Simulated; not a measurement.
Molecular dynamics of BF$_{3}$H$_{2}$

input.yaml

```yaml
crystal:
  periodic: [false, false, false]
  atoms:
    - { symbol: B, position_ang: [0.014216, -0.274396, 0.002959] }
    - { symbol: F, position_ang: [0.018762, 0.12258, 1.557295] }
    - { symbol: F, position_ang: [1.149434, 0.109636, -0.55838] }
    - { symbol: F, position_ang: [-1.143987, 0.062702, -0.542333] }
    - { symbol: H, position_ang: [0.038566, -1.562136, 0.377703] }
    - { symbol: H, position_ang: [0.034407, -0.984285, 1.296956] }
basis:
  gaussian: { orbitals: def2-SVP }
hamiltonian:
  xc: pbe0
md:
  timestep: 0.5
  n_steps: 200
  ensemble: nve
  temperature: 300.0
  initial_velocities: maxwell_boltzmann
  seed: 5150
```

Launched with:

```bash
$ dft run input.yaml --threads 1 --pin off --max-ram 2048MiB --backend cpu --events-out ev --progress --plain --runs-dir out
```

It starts at the highest image of a converged band. Of that band: Neighbouring images differ by up to 1.4 eV, so the band resolves the path poorly. A vibrational analysis at the climbing image gives one clearly imaginary mode, 1169i cm⁻¹: a first-order saddle point.

Output, in part (one step line in 3, the closing report, with atoms numbered from 0):

```
md step     0: t =     0.00 fs  T =   300.0 K  F+E_penalty+E_count = -8846.12265647 eV  E_kin = 0.155112 eV  conserved = -8845.96754447 eV  (24 SCF iters)
md step     3: t =     1.50 fs  T =   274.6 K  F+E_penalty+E_count = -8846.10942815 eV  E_kin = 0.141964 eV  conserved = -8845.96746384 eV  (30 SCF iters)
md step     6: t =     3.00 fs  T =   214.8 K  F+E_penalty+E_count = -8846.07839433 eV  E_kin = 0.111070 eV  conserved = -8845.96732387 eV  (31 SCF iters)
md step     9: t =     4.50 fs  T =   156.4 K  F+E_penalty+E_count = -8846.04808829 eV  E_kin = 0.080861 eV  conserved = -8845.96722713 eV  (23 SCF iters)
md step    12: t =     6.00 fs  T =   124.7 K  F+E_penalty+E_count = -8846.03170665 eV  E_kin = 0.064488 eV  conserved = -8845.96721851 eV  (23 SCF iters)
md step    15: t =     7.50 fs  T =   123.1 K  F+E_penalty+E_count = -8846.03090887 eV  E_kin = 0.063648 eV  conserved = -8845.96726090 eV  (23 SCF iters)
md step    18: t =     9.00 fs  T =   142.0 K  F+E_penalty+E_count = -8846.04067949 eV  E_kin = 0.073402 eV  conserved = -8845.96727702 eV  (25 SCF iters)
md step    21: t =    10.50 fs  T =   178.5 K  F+E_penalty+E_count = -8846.05952574 eV  E_kin = 0.092296 eV  conserved = -8845.96722987 eV  (30 SCF iters)
md step    24: t =    12.00 fs  T =   246.0 K  F+E_penalty+E_count = -8846.09437484 eV  E_kin = 0.127216 eV  conserved = -8845.96715841 eV  (30 SCF iters)
md step    27: t =    13.50 fs  T =   365.0 K  F+E_penalty+E_count = -8846.15584913 eV  E_kin = 0.188742 eV  conserved = -8845.96710713 eV  (30 SCF iters)
md step    30: t =    15.00 fs  T =   552.9 K  F+E_penalty+E_count = -8846.25291533 eV  E_kin = 0.285868 eV  conserved = -8845.96704688 eV  (29 SCF iters)
md step    33: t =    16.50 fs  T =   830.5 K  F+E_penalty+E_count = -8846.39635795 eV  E_kin = 0.429407 eV  conserved = -8845.96695046 eV  (30 SCF iters)
md step    36: t =    18.00 fs  T =  1227.4 K  F+E_penalty+E_count = -8846.60159781 eV  E_kin = 0.634637 eV  conserved = -8845.96696063 eV  (30 SCF iters)
md step    39: t =    19.50 fs  T =  1750.8 K  F+E_penalty+E_count = -8846.87242998 eV  E_kin = 0.905234 eV  conserved = -8845.96719611 eV  (29 SCF iters)
md step    42: t =    21.00 fs  T =  2360.8 K  F+E_penalty+E_count = -8847.18813962 eV  E_kin = 1.220617 eV  conserved = -8845.96752253 eV  (29 SCF iters)
md step    45: t =    22.50 fs  T =  2974.6 K  F+E_penalty+E_count = -8847.50620373 eV  E_kin = 1.537995 eV  conserved = -8845.96820854 eV  (28 SCF iters)
md step    48: t =    24.00 fs  T =  3430.4 K  F+E_penalty+E_count = -8847.74244796 eV  E_kin = 1.773665 eV  conserved = -8845.96878274 eV  (28 SCF iters)
md step    51: t =    25.50 fs  T =  3594.5 K  F+E_penalty+E_count = -8847.82747063 eV  E_kin = 1.858510 eV  conserved = -8845.96896073 eV  (28 SCF iters)
md step    54: t =    27.00 fs  T =  3450.5 K  F+E_penalty+E_count = -8847.75246269 eV  E_kin = 1.784039 eV  conserved = -8845.96842333 eV  (28 SCF iters)
md step    57: t =    28.50 fs  T =  3175.2 K  F+E_penalty+E_count = -8847.60871310 eV  E_kin = 1.641713 eV  conserved = -8845.96699969 eV  (28 SCF iters)
md step    60: t =    30.00 fs  T =  3108.5 K  F+E_penalty+E_count = -8847.57397616 eV  E_kin = 1.607243 eV  conserved = -8845.96673329 eV  (29 SCF iters)
md step    63: t =    31.50 fs  T =  3320.6 K  F+E_penalty+E_count = -8847.68471254 eV  E_kin = 1.716865 eV  conserved = -8845.96784790 eV  (29 SCF iters)
md step    66: t =    33.00 fs  T =  3545.8 K  F+E_penalty+E_count = -8847.80206179 eV  E_kin = 1.833309 eV  conserved = -8845.96875252 eV  (28 SCF iters)
md step    69: t =    34.50 fs  T =  3533.3 K  F+E_penalty+E_count = -8847.79563362 eV  E_kin = 1.826838 eV  conserved = -8845.96879516 eV  (28 SCF iters)
md step    72: t =    36.00 fs  T =  3245.9 K  F+E_penalty+E_count = -8847.64626157 eV  E_kin = 1.678268 eV  conserved = -8845.96799387 eV  (29 SCF iters)
md step    75: t =    37.50 fs  T =  2855.5 K  F+E_penalty+E_count = -8847.44375776 eV  E_kin = 1.476419 eV  conserved = -8845.96733911 eV  (29 SCF iters)
md step    78: t =    39.00 fs  T =  2538.1 K  F+E_penalty+E_count = -8847.27918146 eV  E_kin = 1.312276 eV  conserved = -8845.96690545 eV  (30 SCF iters)
md step    81: t =    40.50 fs  T =  2412.4 K  F+E_penalty+E_count = -8847.21410059 eV  E_kin = 1.247289 eV  conserved = -8845.96681171 eV  (31 SCF iters)
md step    84: t =    42.00 fs  T =  2499.6 K  F+E_penalty+E_count = -8847.25962842 eV  E_kin = 1.292404 eV  conserved = -8845.96722478 eV  (31 SCF iters)
md step    87: t =    43.50 fs  T =  2700.2 K  F+E_penalty+E_count = -8847.36357977 eV  E_kin = 1.396091 eV  conserved = -8845.96748842 eV  (29 SCF iters)
md step    90: t =    45.00 fs  T =  2924.7 K  F+E_penalty+E_count = -8847.48001411 eV  E_kin = 1.512180 eV  conserved = -8845.96783441 eV  (28 SCF iters)
md step    93: t =    46.50 fs  T =  3084.7 K  F+E_penalty+E_count = -8847.56291233 eV  E_kin = 1.594899 eV  conserved = -8845.96801366 eV  (28 SCF iters)
md step    96: t =    48.00 fs  T =  3140.6 K  F+E_penalty+E_count = -8847.59166066 eV  E_kin = 1.623796 eV  conserved = -8845.96786463 eV  (29 SCF iters)
md step    99: t =    49.50 fs  T =  3130.0 K  F+E_penalty+E_count = -8847.58601175 eV  E_kin = 1.618349 eV  conserved = -8845.96766273 eV  (29 SCF iters)
md step   102: t =    51.00 fs  T =  3116.1 K  F+E_penalty+E_count = -8847.57834453 eV  E_kin = 1.611149 eV  conserved = -8845.96719534 eV  (29 SCF iters)
md step   105: t =    52.50 fs  T =  3200.4 K  F+E_penalty+E_count = -8847.62193636 eV  E_kin = 1.654710 eV  conserved = -8845.96722637 eV  (28 SCF iters)
md step   108: t =    54.00 fs  T =  3376.3 K  F+E_penalty+E_count = -8847.71339321 eV  E_kin = 1.745673 eV  conserved = -8845.96772009 eV  (28 SCF iters)
md step   111: t =    55.50 fs  T =  3528.6 K  F+E_penalty+E_count = -8847.79254435 eV  E_kin = 1.824436 eV  conserved = -8845.96810820 eV  (29 SCF iters)
md step   114: t =    57.00 fs  T =  3550.2 K  F+E_penalty+E_count = -8847.80399536 eV  E_kin = 1.835618 eV  conserved = -8845.96837739 eV  (28 SCF iters)
md step   117: t =    58.50 fs  T =  3374.6 K  F+E_penalty+E_count = -8847.71290343 eV  E_kin = 1.744804 eV  conserved = -8845.96809925 eV  (28 SCF iters)
md step   120: t =    60.00 fs  T =  3058.4 K  F+E_penalty+E_count = -8847.54900876 eV  E_kin = 1.581298 eV  conserved = -8845.96771082 eV  (29 SCF iters)
md step   123: t =    61.50 fs  T =  2707.4 K  F+E_penalty+E_count = -8847.36714180 eV  E_kin = 1.399848 eV  conserved = -8845.96729425 eV  (30 SCF iters)
md step   126: t =    63.00 fs  T =  2444.7 K  F+E_penalty+E_count = -8847.23083540 eV  E_kin = 1.264021 eV  conserved = -8845.96681407 eV  (24 SCF iters)
md step   129: t =    64.50 fs  T =  2389.1 K  F+E_penalty+E_count = -8847.20213286 eV  E_kin = 1.235280 eV  conserved = -8845.96685328 eV  (24 SCF iters)
md step   132: t =    66.00 fs  T =  2538.1 K  F+E_penalty+E_count = -8847.27941310 eV  E_kin = 1.312318 eV  conserved = -8845.96709495 eV  (29 SCF iters)
md step   135: t =    67.50 fs  T =  2816.2 K  F+E_penalty+E_count = -8847.42374503 eV  E_kin = 1.456074 eV  conserved = -8845.96767120 eV  (29 SCF iters)
md step   138: t =    69.00 fs  T =  3073.1 K  F+E_penalty+E_count = -8847.55726804 eV  E_kin = 1.588916 eV  conserved = -8845.96835190 eV  (28 SCF iters)
md step   141: t =    70.50 fs  T =  3153.4 K  F+E_penalty+E_count = -8847.59893439 eV  E_kin = 1.630429 eV  conserved = -8845.96850513 eV  (29 SCF iters)
md step   144: t =    72.00 fs  T =  3036.0 K  F+E_penalty+E_count = -8847.53781476 eV  E_kin = 1.569747 eV  conserved = -8845.96806731 eV  (28 SCF iters)
md step   147: t =    73.50 fs  T =  2866.2 K  F+E_penalty+E_count = -8847.44882155 eV  E_kin = 1.481922 eV  conserved = -8845.96689938 eV  (29 SCF iters)
md step   150: t =    75.00 fs  T =  2927.0 K  F+E_penalty+E_count = -8847.48001990 eV  E_kin = 1.513400 eV  conserved = -8845.96662029 eV  (30 SCF iters)
md step   153: t =    76.50 fs  T =  3280.2 K  F+E_penalty+E_count = -8847.66378753 eV  E_kin = 1.695997 eV  conserved = -8845.96779025 eV  (28 SCF iters)
md step   156: t =    78.00 fs  T =  3651.3 K  F+E_penalty+E_count = -8847.85653558 eV  E_kin = 1.887844 eV  conserved = -8845.96869199 eV  (23 SCF iters)
md step   159: t =    79.50 fs  T =  3787.4 K  F+E_penalty+E_count = -8847.92709808 eV  E_kin = 1.958229 eV  conserved = -8845.96886929 eV  (28 SCF iters)
md step   162: t =    81.00 fs  T =  3616.2 K  F+E_penalty+E_count = -8847.83805225 eV  E_kin = 1.869739 eV  conserved = -8845.96831296 eV  (28 SCF iters)
md step   165: t =    82.50 fs  T =  3252.9 K  F+E_penalty+E_count = -8847.64954615 eV  E_kin = 1.681902 eV  conserved = -8845.96764456 eV  (29 SCF iters)
md step   168: t =    84.00 fs  T =  2860.6 K  F+E_penalty+E_count = -8847.44631241 eV  E_kin = 1.479046 eV  conserved = -8845.96726667 eV  (29 SCF iters)
md step   171: t =    85.50 fs  T =  2554.1 K  F+E_penalty+E_count = -8847.28748602 eV  E_kin = 1.320559 eV  conserved = -8845.96692678 eV  (31 SCF iters)
md step   174: t =    87.00 fs  T =  2417.5 K  F+E_penalty+E_count = -8847.21694389 eV  E_kin = 1.249926 eV  conserved = -8845.96701799 eV  (31 SCF iters)
md step   177: t =    88.50 fs  T =  2436.2 K  F+E_penalty+E_count = -8847.22672521 eV  E_kin = 1.259593 eV  conserved = -8845.96713214 eV  (29 SCF iters)
md step   180: t =    90.00 fs  T =  2573.1 K  F+E_penalty+E_count = -8847.29767664 eV  E_kin = 1.330395 eV  conserved = -8845.96728198 eV  (29 SCF iters)
md step   183: t =    91.50 fs  T =  2778.5 K  F+E_penalty+E_count = -8847.40425771 eV  E_kin = 1.436607 eV  conserved = -8845.96765098 eV  (29 SCF iters)
md step   186: t =    93.00 fs  T =  2970.7 K  F+E_penalty+E_count = -8847.50376780 eV  E_kin = 1.535960 eV  conserved = -8845.96780797 eV  (29 SCF iters)
md step   189: t =    94.50 fs  T =  3106.6 K  F+E_penalty+E_count = -8847.57423094 eV  E_kin = 1.606221 eV  conserved = -8845.96800964 eV  (28 SCF iters)
md step   192: t =    96.00 fs  T =  3152.8 K  F+E_penalty+E_count = -8847.59789839 eV  E_kin = 1.630131 eV  conserved = -8845.96776769 eV  (29 SCF iters)
md step   195: t =    97.50 fs  T =  3176.8 K  F+E_penalty+E_count = -8847.60972305 eV  E_kin = 1.642507 eV  conserved = -8845.96721558 eV  (30 SCF iters)
md step   198: t =    99.00 fs  T =  3304.6 K  F+E_penalty+E_count = -8847.67587441 eV  E_kin = 1.708623 eV  conserved = -8845.96725153 eV  (29 SCF iters)
md step   200: t =   100.00 fs  T =  3452.5 K  F+E_penalty+E_count = -8847.75265116 eV  E_kin = 1.785100 eV  conserved = -8845.96755095 eV  (23 SCF iters)
Total energy: -8847.75268042 eV, -325.1489137832 hartree
Atom 0 at    -0.020521     0.304532     0.277796 Å, force     1.685083    -2.582316    -4.892661 eV/Å
Atom 1 at    -0.010857     0.773013     1.426350 Å, force     0.104115     1.513406     3.295078 eV/Å
Atom 2 at     1.128298    -0.024818    -0.398931 Å, force    -1.447846     0.796595     1.354346 eV/Å
Atom 3 at    -1.119705    -0.002727    -0.369742 Å, force    -0.341346     0.272290     0.243210 eV/Å
Atom 4 at     0.271362    -8.887907    -2.332388 Å, force     0.243486     0.320486    -0.241338 eV/Å
Atom 5 at     0.673071    -8.358847    -2.730528 Å, force    -0.243493    -0.320461     0.241364 eV/Å
Dipole moment:    -0.051365     0.084433     0.124055 e Å
```

The run went to its last step. The conserved energy stayed within 0.24 meV per atom of its start (net change -0.0012 meV per atom), so the integration is sound. The kinetic energy rose, since the run started high on the potential surface and went downhill. It ends in pieces (BF3 + H2), so much of that is their flight and rotation, not heat. A run of 0.1 ps of so small a system gives no equilibrium averages. The orbitals stay closed-shell, which can raise the energy where a bond breaks towards radicals; this wasn't checked here.

Between its relaxed ends the band would form B1–H5, F2–H6 and break B1–F2, H5–H6. These pairs go: B1–H5 1.34 → 9.56 Å, F2–H6 1.14 → 10.06 Å, B1–F2 1.60 → 1.24 Å, H5–H6 1.09 → 0.77 Å. In the last frame they stand as before the step (other bonds may differ from the relaxed reactants and products). It ends as BF3 + H2. Pairs count as bonded within 1.25 times the sum of covalent radii (0.12 Å more for H–H).

Last frame:

```xyz
6
Properties=species:S:1:pos:R:3
B -0.021 0.304 0.278
F -0.011 0.773 1.426
F 1.128 -0.025 -0.399
F -1.120 -0.003 -0.370
H 0.271 -8.888 -2.332
H 0.673 -8.359 -2.731
```

Time of the run: 4.2 min on 1 thread of Arm Neoverse V2, on a shared host, peak memory 0.11 GiB.
